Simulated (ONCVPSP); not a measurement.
**Cutoff test, cobalt (Co), ONCV**

| Property | Result |
| --- | --- |
| Element | Co (Z = 27) |
| Generator | ONCVPSP 4.0.1 |
| Type | optimised norm-conserving Vanderbilt (ONCV) |
| Functional | PBE |
| Relativity | fully relativistic |
| Frozen core | [Ne] |
| Valence charge | 17 |
| Reference configuration | 3s2 3p6 3d7 4s1.5 4p0.5 |
| Partial waves | 3s+4s: rc 1.40 bohr, ncon 3, nbas 8, qcut 6.7 1/bohr, 2 projectors; 3p+4p: rc 1.25 bohr, ncon 3, nbas 7, qcut 9.5 1/bohr, 2 projectors; 3d: rc 0.85 bohr, ncon 5, nbas 9, qcut 13.5 1/bohr, 2 projectors, debl 3.2 Ha |
| Local potential | polynomial inside 0.55 bohr (lpopt 5, dvloc0 0 Ha) |
| Core correction | none |

Open shells are filled in proportion to 2j + 1.

Q: For each optimised wave give the share of its norm inside rc, the residual kinetic energy above qcut (Ha) and the cutoffs (Ha) for errors of 10, 1, 0.1 and 0.01 mHa per electron.

A:

```
               wave  norm inside rc  residual KE  10 mHa  1 mHa  0.1 mHa  0.01 mHa
                 3s           0.967      6.1e-06    10.8   14.1     16.7      20.0
                 4s           0.055      3.2e-05     7.7   10.7     14.4      55.4
           3p j=3/2           0.895      6.1e-06    27.3   34.0     39.4      44.2
           4p j=3/2           0.014      4.0e-07    16.0   25.0     32.5      38.5
           3p j=1/2           0.900      7.3e-06    27.7   34.4     39.7      44.6
           4p j=1/2           0.014      5.2e-07    16.5   25.5     33.0      39.0
           3d j=5/2           0.450      5.0e-03    84.2  232.0    395.2     438.3
d projector 2 j=5/2           0.060      2.2e-03    77.6   98.5    184.9     368.2
           3d j=3/2           0.454      5.1e-03    84.4  234.5    395.8     438.9
d projector 2 j=3/2           0.059      2.3e-03    77.8   98.7    188.1     369.1
```

The occupied waves need 235 Ha and 396 Ha for 1 and 0.1 mHa. Note: no bound ghost flagged; GHOST(+) flagged for s at 131.2 eV. 1 of 4 tests not solved or not reliable.

Cost: the ONCVPSP run behind this took 6.5 s (wall time) on one thread (processor not recorded).
